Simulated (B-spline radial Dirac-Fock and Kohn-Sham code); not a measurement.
# Anomalous scattering factors of Cm, 673.9 eV to 6.9303 keV

Model: the dispersion relation over Dirac-Hartree-Slater subshell photoionisation cross sections, with the Kissel-Pratt high-energy constant (isolated atom, no bound-bound lines or fine structure). Program: a radial atomic solver. The forward scattering factor is f₀ + f′ + i f″.

Edges near this range: M1 6337.0 eV, M2 5937.0 eV, M3 4838.0 eV, M4 4224.0 eV, M5 4009.0 eV, N1 1684.0 eV, N2 1498.0 eV, N3 1207.0 eV, N4 916.0 eV, N5 862.0 eV, N6 484.0 eV.

| hν (eV) | λ (Å) | f′ (e) | f″ (e) |
| --- | --- | --- | --- |
| 673.9 | 18.40 | ? | ? |
| 1000 | 12.40 | -44.912 | 42.637 |
| 1253.6 | 9.890 | -34.568 | 38.303 |
| 1269 | 9.770 | -33.908 | 37.907 |
| 1403 | 8.837 | -29.871 | 34.640 |
| 1486.9 | 8.338 | -28.373 | 32.751 |
| 2000 | 6.199 | -22.164 | 24.811 |
| 2270 | 5.462 | -21.021 | 21.485 |
| 2809 | 4.414 | -20.848 | 16.675 |
| 2984.4 | 4.154 | -21.243 | 15.481 |
| 3021 | 4.104 | -21.354 | 15.250 |
| 3101 | 3.998 | -21.633 | 14.762 |
| 3481 | 3.562 | -23.865 | 12.752 |
| 4000 | 3.100 | -40.354 | 10.631 |
| 4510.9 | 2.749 | -22.752 | 29.312 |
| 4836 | 2.564 | -24.902 | 26.246 |
| 5414.7 | 2.290 | -12.594 | 25.948 |
| 6000 | 2.066 | -10.584 | 23.529 |
| 6260 | 1.981 | -9.403 | 22.109 |
| 6403.9 | 1.936 | -8.868 | 22.302 |
| 6776 | 1.830 | -7.218 | 20.562 |
| 6930.3 | 1.789 | -6.784 | 19.902 |

Question: What are f′ and f″ at 673.9 eV?

Answer: f′ = -71.134 and f″ = 41.105 electrons. By the optical theorem f″ corresponds to a photoabsorption cross section 2 rₑ λ f″ = 4.26e+06 b.

Values without a named source are computed, but for edge energies of neutral atoms, which are taken from tables.
